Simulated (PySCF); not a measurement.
# From a computed spectrum to the compound

A species of 7 atoms with charge 0 has these harmonic modes (B3LYP, small Gaussian bases with core potentials, PySCF 2.14.0):

```csv
cm⁻¹,km/mol,symmetry
21,47.1,a2''
56,9.7,e'
56,9.7,e'
128,0.0,e''
128,0.0,e''
128,7.7,a2''
136,0.0,a2'
186,1.3,e'
186,1.3,e'
416,0.0,a1'
426,172.0,e'
426,172.0,e'
2111,714.8,e'
2111,714.8,e'
2134,0.0,a1'
```

Which species is it, and in which structure?

Yb(NC)3 (singlet in the valence; each metal's 4f electrons, 13 of them, lie in its core potential, out of spins and levels):
```xyz
7

Yb    0.0000    0.0000    0.0000
N     2.1590    0.0000    0.0000
C     3.3475    0.0000    0.0000
N    -1.0795    1.8698    0.0000
C    -1.6737    2.8990    0.0000
N    -1.0795   -1.8698    0.0000
C    -1.6738   -2.8990    0.0000
```
Ideal gas at 298.15 K and 1 bar: S = 436.0 J/(mol K), Cp = 123.8 J/(mol K), H − H(0 K) = 29.0 kJ/mol (rigid rotor, harmonic modes, spin degeneracy alone, that of the 4f electrons in the core included; the modes under 60 cm⁻¹ make these uncertain). An lcecp potential fixes the number of 4f electrons, so in runs with it no electron can move into or out of that shell.
 Other answers can fit too; this one was computed.

The PySCF run behind this (7 atoms in its input) needed 72 s (wall time) on 2 threads of AMD EPYC 7R43 (Zen 3). The host was shared with other jobs.
